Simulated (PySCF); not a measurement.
Several molecules and their computed UV-vis stick spectra, shuffled. Level of theory: TDDFT CAM-B3LYP/def2-SVPD, vertical, gas phase, core orbitals frozen in the response (PySCF 2.14.0, density-fitted response routines). Geometries: PBE0-D3(BJ)/def2-SVP; one conformer of each isolated species. Triplets are in the Tamm–Dancoff approximation. Relativistic effects are left out although some hold elements past zinc.

A. `C[C@H]1C[C@H]([SiH3])C1`
B. `C=CC[SiH2]CC`
C. `[Si@H]1(C[C@@H](C)C1)C`
D. `C1(C[SiH2]C1)CC`
E. `[CH3][GeH2][C]1=CC=CS1`

Lowest singlet levels (six at most, fewer where fewer were computed) with oscillator strengths:

1. 7.33 eV (f 0.011); 7.42 eV (f 0.001); 7.46 eV (f 0.035); 7.89 eV (f 0.025); 7.91 eV (f 0.008); 8.00 eV (f 0.067); T1 7.01 eV
2. 7.76 eV (f 0.001); 8.19 eV (f 0.004); 8.36 eV (f 0.054); 8.38 eV (f 0.022); 8.41 eV (f 0.000); 8.47 eV (f 0.058); T1 7.43 eV
3. 5.58 eV (f 0.178); 5.78 eV (f 0.088); 6.36 eV (f 0.003); 6.45 eV (f 0.001); 6.62 eV (f 0.001); 6.93 eV (f 0.010); T1 3.68 eV
4. 6.73 eV (f 0.316); 6.91 eV (f 0.026); 7.42 eV (f 0.004); 7.57 eV (f 0.062); 7.71 eV (f 0.010); 8.08 eV (f 0.010); T1 4.20 eV
5. 7.17 eV (f 0.016); 7.58 eV (f 0.002); 7.75 eV (f 0.094); 7.88 eV (f 0.011); 8.16 eV (f 0.092); 8.21 eV (f 0.009); T1 6.78 eV

**Question.** Which spectrum belongs to which structure?

**Answer.** 1 = C, 2 = A, 3 = E, 4 = B, 5 = D.
- A: S1 at 7.76 eV, HOMO→LUMO (81%), HOMO→LUMO+2 (10%); Löwdin shares by element: HOMO carbon 49% or more, silicon 18% (atoms not listed hold the other 33%); LUMO silicon 30%, carbon 19% or more (atoms not listed hold the other 52%); HOMO -9.41 and LUMO 1.26 eV; point group Cs, 1 of its 6 listed states under f = 0.0005.
- B: S1 at 6.73 eV, HOMO→LUMO (91%); Löwdin shares by element: HOMO carbon 75% or more, silicon 8% (atoms not listed hold the other 17%); LUMO carbon 56% or more, silicon 13% (atoms not listed hold the other 32%); HOMO -8.39 and LUMO 1.14 eV.
- C: S1 at 7.33 eV, HOMO→LUMO+2 (85%); Löwdin shares by element: HOMO carbon 50% or more, silicon 17% (atoms not listed hold the other 33%); LUMO silicon 28%, carbon 19% or more, hydrogen 16% or more (atoms not listed hold the other 38%); HOMO -8.82 and LUMO 1.35 eV; point group Cs.
- D: S1 at 7.17 eV, HOMO→LUMO (80%), HOMO→LUMO+1 (9%); Löwdin shares by element: HOMO carbon 48% or more, silicon 18% (atoms not listed hold the other 35%); LUMO silicon 25%, hydrogen 18% or more, carbon 12% or more (atoms not listed hold the other 45%); HOMO -9.10 and LUMO 1.27 eV.
- E: S1 at 5.58 eV, HOMO→LUMO (91%); Löwdin shares by element: HOMO carbon 82% or more (atoms not listed hold the other 18%); LUMO carbon 52% or more, sulfur 20% (atoms not listed hold the other 28%); HOMO -8.08 and LUMO 0.39 eV.

Without π bonds the low states are Rydberg-like; a valence basis with one diffuse set may place them up to an eV too high.

Run times: 5 timed runs behind this (TDDFT CAM-B3LYP/def2-SVPD; inputs of 15 to 18 atoms) took 1.8 to 6.4 min of wall time each (median 4 min), on one thread of Arm Neoverse N1 or Arm Neoverse V1. The hosts were shared with other jobs, which can slow a run.
